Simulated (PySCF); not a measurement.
One change at a time: excitation energies

Method used: PySCF, TDDFT wB97X-D/def2-SVPD, vertical, gas phase, core orbitals frozen in the response. Geometries: PBE0-D3(BJ)/def2-SVP; one conformer of each isolated species. Triplets are in the Tamm–Dancoff approximation.

Parent: `C[SiH2]Cl` (SiH2MeCl), with lowest singlet excitation energy 7.72 eV, HOMO–LUMO gap 12.53 eV, mean static polarisability 53.7 au, HOMO energy -10.67 eV. Its spectrum: 7.72 eV (f 0.014); 7.77 eV (f 0.015); 8.48 eV (f 0.009); 8.54 eV (f 0.068); 8.96 eV (f 0.012).

Task: Give the shifts from the parent for: one ligand: Cl to NMeEt (`[H][Si]([H])(C)N(C)CC`); one ligand: Cl to OAc1 (`[H][Si]([H])(C)OC(C)=O`); one ligand: Cl to NHEt (`[H][Si]([H])(C)NCC`); one ligand: Cl to pyrrolidide (`[H][Si]([H])(C)N1CCCC1`); one ligand: Cl to Et (`[H][Si]([H])(C)CC`); one ligand: Cl to vinyl (`[H][Si]([H])(C)C=C`); one ligand: Cl to OMe (`[H][Si]([H])(C)OC`); one ligand: Cl to NCO (`[H][Si]([H])(C)N=C=O`); one ligand: Cl to nBu (`[H][Si]([H])(C)CCCC`).

Result: 

| change | SMILES | Δ S1 (eV) | Δ gap (eV) | Δ α (au) | Δ HOMO (eV) |
| --- | --- | --- | --- | --- | --- |
| one ligand: Cl to NMeEt | [H][Si]([H])(C)N(C)CC | -1.57 | -2.26 | +32.0 | +2.63 |
| one ligand: Cl to OAc1 | [H][Si]([H])(C)OC(C)=O | -1.84 | -0.54 | +15.6 | +0.61 |
| one ligand: Cl to NHEt | [H][Si]([H])(C)NCC | -1.42 | -1.75 | +20.4 | +2.18 |
| one ligand: Cl to pyrrolidide | [H][Si]([H])(C)N1CCCC1 | -1.82 | -2.44 | +38.9 | +2.80 |
| one ligand: Cl to Et | [H][Si]([H])(C)CC | +0.38 | -0.18 | +12.7 | +0.56 |
| one ligand: Cl to vinyl | [H][Si]([H])(C)C=C | -0.98 | -1.44 | +12.3 | +0.99 |
| one ligand: Cl to OMe | [H][Si]([H])(C)OC | -0.31 | -0.37 | +3.4 | +0.80 |
| one ligand: Cl to NCO | [H][Si]([H])(C)N=C=O | -0.37 | -0.31 | +7.3 | +0.29 |
| one ligand: Cl to nBu | [H][Si]([H])(C)CCCC | +0.38 | -0.30 | +36.9 | +0.65 |

S1 falls most with one ligand: Cl to OAc1 (-1.84 eV), and it rises most with one ligand: Cl to Et and one ligand: Cl to nBu (+0.38 eV). S1 is simply the lowest singlet of each species and needn't be the same kind of state throughout. Over these 9 changes the shifts of S1 and of the HOMO–LUMO gap correlate with r = 0.75.

Without π bonds the low states are Rydberg-like; a valence basis with one diffuse set may place them up to an eV too high.

Time and hardware: 10 timed runs behind this (TDDFT wB97X-D/def2-SVPD; inputs of 8 to 20 atoms) took 20 s to 9.4 min of wall time each (median 79 s), on one thread of various AMD EPYC and Arm Neoverse processors (where recorded). Some hosts were shared, so the times are rough.
